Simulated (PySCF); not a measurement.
Np⁵¹⁺ (neptunium, charge +51): LDA calculation

Configuration: [Kr] 4d6, high-spin 5D determinant. Computed with PySCF 2.14 in an uncontracted even-tempered set (18 s from 6.9 bohr⁻², ratio 2.5; 14 p from 9 bohr⁻², ratio 2.5; 8 d from 9 bohr⁻², ratio 2.5; 4 f from 40 bohr⁻², ratio 2.7; 3 g from 60 bohr⁻², ratio 2.7), with the spin-free X2C one-electron Hamiltonian (Gaussian nucleus).

```
Total energy                                                  : -26894.15 hartree
One-electron energy                                           : -32045.28 hartree
Hartree (Coulomb) energy                                      : 5523.19 hartree
Exchange-correlation energy                                   : -372.07 hartree
⟨S²⟩                                                          : 6.0000
⟨L²⟩                                                          : 6.000
Sum of ⟨r⟩                                                    : 7.237 bohr
Sum of ⟨r²⟩                                                   : 1.935 bohr²
Traceless quadrupole moment −½Σ⟨3z² − r²⟩ along its main axis : 0.0303 e·bohr²
```

```
shell  electrons  mean orbital energy (eV)  spread (eV)  rms radius, mean of both spins (bohr)
 1s α          1                 -120986.2            0                                 0.0150
 1s β          1                 -120985.9            0                                 0.0150
 2s α          1                  -24816.8            0                                 0.0609
 2s β          1                  -24810.7            0                                 0.0609
 2p α          3                  -21163.6        3.170                                 0.0575
 2p β          3                  -21158.3        2.018                                 0.0575
 3s α          1                   -8159.8            0                                  0.154
 3s β          1                   -8155.8            0                                  0.154
 3p α          3                   -7137.5        4.917                                  0.159
 3p β          3                   -7133.2        3.944                                  0.159
 3d α          5                   -6214.4        5.780                                  0.145
 3d β          5                   -6208.8        3.723                                  0.145
 4s α          1                   -3698.6            0                                  0.311
 4s β          1                   -3685.4            0                                  0.311
 4p α          3                   -3324.3        6.471                                  0.330
 4p β          3                   -3311.5        3.374                                  0.330
 4d α          5                   -2964.0        7.971                                  0.329
 4d β          1                   -2949.9            0                                  0.329
```

Spin-orbit coupling is strong in this species (close to jj coupling), so the high-spin LS determinant is a model state, not a physical level.

Densities and radii are taken from the X2C orbitals without a picture-change correction, which distorts them close to the nucleus.
